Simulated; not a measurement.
Species: Rg+. Configuration: [Rn] 5f14 6d8 7s2 (not the ground configuration). Method: scalar-relativistic Kohn-Sham, PBE, spin-polarised, spherical densities, finite nucleus; open shells are filled with parallel spins first (spin-orbit coupling, left out, can overturn this in heavy ions); Fermi nuclear charge, rms radius 6.05 fm (estimated from 0.836 A^(1/3) + 0.57 fm); computed with a radial shooting solver on a logarithmic mesh with Libxc functionals.

Normalised radial functions P(r) = r R(r), r in bohr:

| r | 6p up | 7s up | 6d up |
|---|---|---|---|
| 0.002112 | 0.0178 | 0.0689 | 0.0002 |
| 0.002885 | 0.0281 | 0.0717 | 0.0004 |
| 0.003941 | 0.0438 | 0.0693 | 0.0009 |
| 0.005341 | 0.0663 | 0.0593 | 0.0020 |
| 0.007297 | 0.0987 | 0.0383 | 0.0043 |
| 0.009969 | 0.1406 | 0.0048 | 0.0091 |
| 0.01351 | 0.1863 | -0.0374 | 0.0186 |
| 0.01846 | 0.2243 | -0.0801 | 0.0371 |
| 0.02522 | 0.2254 | -0.1011 | 0.0694 |
| 0.03417 | 0.1549 | -0.0751 | 0.1172 |
| 0.04669 | -0.0108 | 0.0095 | 0.1756 |
| 0.06378 | -0.2198 | 0.1116 | 0.2126 |
| 0.08644 | -0.3108 | 0.1320 | 0.1728 |
| 0.1181 | -0.1164 | 0.0009 | 0.0106 |
| 0.1613 | 0.2811 | -0.1715 | -0.2106 |
| 0.2187 | 0.4077 | -0.1279 | -0.2783 |
| 0.2987 | -0.0556 | 0.1512 | -0.0293 |
| 0.4081 | -0.5862 | 0.2420 | 0.3450 |
| 0.5531 | -0.3283 | -0.0896 | 0.3745 |
| 0.7556 | 0.5676 | -0.3908 | -0.0860 |
| 1.032 | 1.0987 | -0.1438 | -0.6425 |
| 1.399 | 0.8970 | 0.4132 | -0.8652 |
| 1.911 | 0.4172 | 0.7560 | -0.7225 |
| 2.611 | 0.1123 | 0.6654 | -0.4247 |
| 3.539 | 0.0169 | 0.3677 | -0.1812 |
| 4.834 | 0.0011 | 0.1236 | -0.0506 |
| 6.604 | 0.0000 | 0.0224 | -0.0081 |

6p up: eigenvalue -68.901 eV, 4 radial nodes at r = 0.0459, 0.130, 0.291, 0.625 bohr, <r> = 1.19 bohr, 90 % of the charge inside 1.70 bohr. 7s up: eigenvalue -18.161 eV, 6 radial nodes at r = 0.0104, 0.0454, 0.118, 0.255, 0.519, 1.12 bohr, <r> = 2.36 bohr, 90 % of the charge inside 3.41 bohr. 6d up: eigenvalue -17.958 eV, 3 radial nodes at r = 0.120, 0.306, 0.722 bohr, <r> = 1.73 bohr, 90 % of the charge inside 2.60 bohr.

Timing: the run behind this took 0.4 s of wall time on one thread (processor not recorded).
